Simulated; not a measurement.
Correlation energies from several functionals, in hartree. Species: Ba2+ [Xe]; Li [He] 2s1; Tc [Kr] 4d5 5s2; Sn2+ [Kr] 4d10 5s2; Be [He] 2s2. Method: non-relativistic Kohn-Sham, exchange-only B88, spin-polarised, spherical densities, point nucleus; computed with a radial shooting solver on a logarithmic mesh with Libxc functionals. Every spin shell is full or empty, so the densities are truly spherical. Functionals are evaluated on that one density, not self-consistently.

PW92: Ba2+ -5.2965; Li -0.15059; Tc -3.9336; Sn2+ -4.6724; Be -0.22383
PZ: Ba2+ -5.2972; Li -0.14996; Tc -3.9259; Sn2+ -4.6709; Be -0.22356
P86: Ba2+ -3.3745; Li -0.052066; Tc -2.4412; Sn2+ -2.9426; Be -0.092767
PW91: Ba2+ -3.2140; Li -0.056910; Tc -2.3218; Sn2+ -2.8070; Be -0.093521
AM05: Ba2+ -4.9432; Li -0.13148; Tc -3.6508; Sn2+ -4.3531; Be -0.19594
OP (B88): Ba2+ -2.7191; Li -0.061847; Tc -2.0001; Sn2+ -2.4040; Be -0.099352
TPSS: Ba2+ -2.9769; Li -0.048994; Tc -2.1441; Sn2+ -2.5982; Be -0.086339
revTPSS: Ba2+ -3.0105; Li -0.052029; Tc -2.1748; Sn2+ -2.6287; Be -0.091950
r2SCAN: Ba2+ -2.9839; Li -0.045914; Tc -2.1748; Sn2+ -2.6098; Be -0.083267
B95: Ba2+ -3.6558; Li -0.053922; Tc -2.5920; Sn2+ -3.1777; Be -0.092262
Tao-Mo: Ba2+ -2.8781; Li -0.034404; Tc -2.0599; Sn2+ -2.5091; Be -0.063846

Cost: 5 timed runs behind this needed 0.06 to 0.19 s of wall time each (median 0.17 s), on one thread (processor not recorded).
